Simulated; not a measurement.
Born–Oppenheimer molecular dynamics of BH7O2Si (11 atoms, charge 0, multiplicity 1). It starts at the highest image of a converged band. Of that band: The profile has 2 maxima (images 4, 6) with wells between them (image 5): this band takes more than one step, which may be the mechanism or a detour left from its start path. Neighbouring images differ by up to 2.6 eV, so the band resolves the path poorly. A vibrational analysis at the climbing image gives one clearly imaginary mode, 1363i cm⁻¹: a first-order saddle point.

All numbers below come from RKS B3LYP-D4/6-31G*.

```json
{
  "ensemble": "NVE (velocity Verlet)",
  "time step": "0.5 fs",
  "steps asked": "200",
  "starting velocities drawn for": "300 K",
  "seed": "9995"
}
```

Frames 5 fs apart, positions in Å, forces in eV/Å.

Velocities at 0 fs (Å/ps):

```
B -1.93 3.99 -0.35
O -1.26 -2.54 -3.22
H 23.84 7.98 41.03
O 1.92 0.69 2.89
H -16.37 -12.03 -6.14
H 14.94 22.71 6.10
Si -2.40 -1.46 -2.08
H 8.16 -7.90 0.85
H 6.96 8.84 24.32
H 11.85 14.02 -6.60
H 27.78 -6.41 7.37
```

```xyz
11
Properties=species:S:1:pos:R:3:forces:R:3 time_fs=0 energy_less_start_eV=0.000 T=300
B -0.267 0.149 0.162 0.00 0.00 0.00
O 0.295 -0.661 1.439 0.00 0.00 0.00
H -0.453 -1.055 1.923 0.00 0.00 0.00
O 0.456 -0.051 -0.994 0.00 0.00 0.00
H 1.411 -0.091 -0.842 0.00 0.00 0.00
H -1.458 0.105 0.089 0.00 0.00 0.00
Si 0.211 2.311 0.848 0.00 0.00 0.00
H -0.130 2.956 2.156 0.00 0.00 0.00
H 1.630 2.665 0.539 0.00 0.00 0.00
H -0.650 2.958 -0.179 0.00 0.00 0.00
H 0.279 0.517 1.561 0.00 0.00 0.00
11
Properties=species:S:1:pos:R:3:forces:R:3 time_fs=5 energy_less_start_eV=0.089 T=224
B -0.272 0.171 0.162 0.18 0.66 0.22
O 0.290 -0.673 1.425 0.38 0.28 0.81
H -0.338 -1.007 2.106 -0.01 0.19 -0.61
O 0.459 -0.048 -0.981 0.55 -0.39 -0.27
H 1.426 -0.154 -0.854 -0.72 0.16 0.05
H -1.447 0.209 0.111 -0.43 -0.26 -0.15
Si 0.201 2.304 0.838 0.66 0.21 0.02
H -0.102 2.920 2.166 -0.27 0.02 0.06
H 1.650 2.703 0.655 -0.23 -0.12 -0.15
H -0.590 3.025 -0.206 0.01 -0.06 0.11
H 0.410 0.454 1.589 -0.12 -0.70 -0.09
11
Properties=species:S:1:pos:R:3:forces:R:3 time_fs=10 energy_less_start_eV=0.041 T=265
B -0.276 0.209 0.164 -1.15 1.84 -0.54
O 0.292 -0.681 1.420 0.57 -1.05 0.45
H -0.254 -0.935 2.182 -0.64 -0.28 -0.15
O 0.463 -0.051 -0.973 -1.35 -0.53 -0.51
H 1.389 -0.188 -0.843 1.12 0.05 0.23
H -1.501 0.248 0.102 0.67 -0.55 -0.08
Si 0.195 2.298 0.827 0.25 0.00 0.16
H -0.132 2.884 2.183 -0.28 -0.14 -0.15
H 1.629 2.717 0.738 0.14 -0.08 -0.22
H -0.530 3.081 -0.212 -0.06 0.05 0.05
H 0.530 0.258 1.616 0.75 0.69 0.75
11
Properties=species:S:1:pos:R:3:forces:R:3 time_fs=15 energy_less_start_eV=-0.334 T=588
B -0.298 0.284 0.158 0.96 1.31 -0.33
O 0.301 -0.700 1.425 0.96 1.15 1.58
H -0.288 -0.911 2.185 -0.19 -0.09 -0.53
O 0.458 -0.062 -0.970 0.81 -0.69 0.10
H 1.429 -0.184 -0.800 -1.21 0.45 -0.18
H -1.460 0.169 0.074 -0.66 -0.33 -0.03
Si 0.191 2.293 0.818 -0.16 0.01 -0.07
H -0.227 2.821 2.171 -0.12 -0.12 -0.10
H 1.631 2.710 0.772 0.11 -0.16 -0.09
H -0.483 3.146 -0.204 -0.02 0.06 0.05
H 0.789 0.130 1.773 -0.47 -1.58 -0.41
11
Properties=species:S:1:pos:R:3:forces:R:3 time_fs=20 energy_less_start_eV=-0.680 T=885
B -0.307 0.386 0.141 0.12 -0.44 -1.00
O 0.322 -0.711 1.449 -0.75 -0.68 -0.21
H -0.382 -0.913 2.092 0.11 0.08 0.05
O 0.454 -0.081 -0.967 -1.61 0.01 0.25
H 1.378 -0.099 -0.772 1.26 0.29 0.02
H -1.491 0.025 0.048 0.69 0.47 0.33
Si 0.186 2.288 0.808 -0.35 0.27 -0.41
H -0.349 2.728 2.137 0.09 -0.07 0.09
H 1.654 2.663 0.787 -0.18 -0.27 0.09
H -0.440 3.224 -0.182 0.07 -0.01 0.09
H 1.002 -0.216 1.899 0.55 0.33 0.69
11
Properties=species:S:1:pos:R:3:forces:R:3 time_fs=25 energy_less_start_eV=-0.606 T=821
B -0.309 0.480 0.103 0.61 -1.60 -1.38
O 0.342 -0.723 1.477 1.72 -0.11 1.33
H -0.449 -0.902 2.010 0.30 -0.06 0.44
O 0.439 -0.101 -0.959 0.90 0.72 0.82
H 1.405 0.054 -0.781 -1.09 0.03 -0.60
H -1.413 -0.024 0.090 -0.07 0.58 0.29
Si 0.178 2.285 0.795 -0.56 0.59 -0.02
H -0.451 2.618 2.118 0.27 -0.02 0.03
H 1.646 2.558 0.822 0.09 -0.10 0.18
H -0.382 3.304 -0.143 0.05 0.06 -0.01
H 1.178 -0.629 2.073 -2.22 -0.09 -1.09
11
Properties=species:S:1:pos:R:3:forces:R:3 time_fs=30 energy_less_start_eV=-0.714 T=914
B -0.299 0.541 0.035 0.18 -1.34 -0.93
O 0.375 -0.739 1.519 -1.24 -0.14 0.26
H -0.449 -0.900 2.004 -0.10 0.00 -0.11
O 0.429 -0.112 -0.941 -0.10 0.55 -0.04
H 1.325 0.243 -0.909 0.31 0.02 -0.44
H -1.359 0.049 0.200 -0.71 0.09 -0.01
Si 0.166 2.288 0.782 0.03 0.82 0.29
H -0.494 2.502 2.109 0.20 0.06 0.02
H 1.651 2.431 0.898 0.01 0.11 0.13
H -0.312 3.396 -0.102 0.06 0.03 0.03
H 1.044 -1.034 2.118 1.35 -0.20 0.79
11
Properties=species:S:1:pos:R:3:forces:R:3 time_fs=35 energy_less_start_eV=-0.584 T=802
B -0.290 0.574 -0.049 -2.28 -0.29 1.20
O 0.405 -0.763 1.576 0.79 -1.84 2.38
H -0.466 -0.897 1.990 -0.02 0.18 -0.24
O 0.423 -0.114 -0.925 1.33 0.08 -1.81
H 1.240 0.395 -1.124 -0.41 -0.64 -0.04
H -1.420 0.156 0.295 0.73 0.05 -0.65
Si 0.154 2.297 0.772 0.86 0.72 0.34
H -0.493 2.400 2.107 -0.05 0.13 0.04
H 1.653 2.327 1.003 -0.28 0.25 -0.05
H -0.228 3.494 -0.052 0.05 -0.06 0.13
H 0.973 -1.390 2.149 -0.72 1.41 -1.31
11
Properties=species:S:1:pos:R:3:forces:R:3 time_fs=40 energy_less_start_eV=-0.587 T=805
B -0.322 0.601 -0.111 -0.28 0.74 0.85
O 0.439 -0.803 1.659 -0.58 1.02 0.09
H -0.489 -0.860 1.928 0.01 -0.16 0.12
O 0.432 -0.116 -0.933 0.55 -0.21 -2.08
H 1.103 0.440 -1.376 -0.02 -0.47 0.43
H -1.375 0.254 0.261 -0.79 -0.91 -0.13
Si 0.149 2.312 0.764 0.73 0.51 0.52
H -0.502 2.328 2.110 -0.18 0.17 -0.13
H 1.605 2.281 1.099 0.11 0.24 -0.12
H -0.134 3.583 0.026 -0.06 0.00 0.07
H 0.862 -1.578 2.004 0.52 -0.94 0.37
11
Properties=species:S:1:pos:R:3:forces:R:3 time_fs=45 energy_less_start_eV=-0.613 T=827
B -0.365 0.637 -0.156 0.17 -1.02 -0.22
O 0.469 -0.842 1.750 0.06 -0.85 0.55
H -0.498 -0.858 1.880 0.38 -0.27 0.06
O 0.446 -0.121 -0.969 -1.49 0.14 -0.20
H 1.003 0.403 -1.542 0.78 0.35 0.00
H -1.446 0.177 0.174 0.36 -0.13 -0.22
Si 0.149 2.332 0.761 0.36 0.47 0.70
H -0.552 2.296 2.085 -0.16 0.18 -0.17
H 1.577 2.288 1.168 0.23 0.04 -0.16
H -0.055 3.668 0.120 -0.16 -0.09 -0.06
H 0.781 -1.780 1.875 -0.54 1.18 -0.28
11
Properties=species:S:1:pos:R:3:forces:R:3 time_fs=50 energy_less_start_eV=-0.566 T=786
B -0.403 0.654 -0.204 0.68 -1.68 -0.73
O 0.500 -0.886 1.848 -0.22 -1.06 0.05
H -0.466 -0.895 1.857 -0.42 0.53 0.18
O 0.443 -0.121 -1.013 -0.87 1.39 -0.74
H 1.015 0.385 -1.646 -0.25 -0.40 1.18
H -1.467 0.062 0.049 0.68 0.56 0.01
Si 0.154 2.356 0.763 0.24 0.15 0.50
H -0.638 2.307 2.026 -0.05 0.13 0.04
H 1.592 2.307 1.197 -0.16 -0.10 -0.20
H -0.012 3.732 0.198 -0.18 -0.17 -0.22
H 0.628 -1.846 1.673 0.55 0.64 -0.07
11
Properties=species:S:1:pos:R:3:forces:R:3 time_fs=55 energy_less_start_eV=-0.660 T=868
B -0.422 0.640 -0.268 2.17 0.21 -0.37
O 0.522 -0.942 1.946 -1.14 -0.34 -0.28
H -0.454 -0.833 1.877 0.59 0.27 0.33
O 0.422 -0.106 -1.063 -1.63 -0.11 0.16
H 1.067 0.355 -1.579 1.13 0.70 -0.12
H -1.387 0.038 -0.065 -1.17 -0.27 0.55
Si 0.159 2.381 0.770 -0.57 -0.51 -0.04
H -0.733 2.348 1.972 0.20 0.05 0.07
H 1.584 2.305 1.184 0.05 -0.10 0.03
H -0.009 3.758 0.225 -0.10 -0.08 -0.32
H 0.599 -1.797 1.483 0.47 0.19 0.00
```

Of the whole run (100 fs, mean temperature of the second half 815 K): The conserved energy stayed within 0.13 meV per atom of its start (net change 0.063 meV per atom), so the integration is sound. The kinetic energy rose, since the run started high on the potential surface and went downhill. It ends in pieces (BH5OSi + H2O), so much of that is their flight and rotation, not heat. A run of 0.1 ps of so small a system gives no equilibrium averages. The orbitals stay closed-shell, which can raise the energy where a bond breaks towards radicals; this wasn't checked here.

Time of the run: 5.1 min on 2 threads of Arm Neoverse V2, with other jobs on the host, peak memory 0.15 GiB.
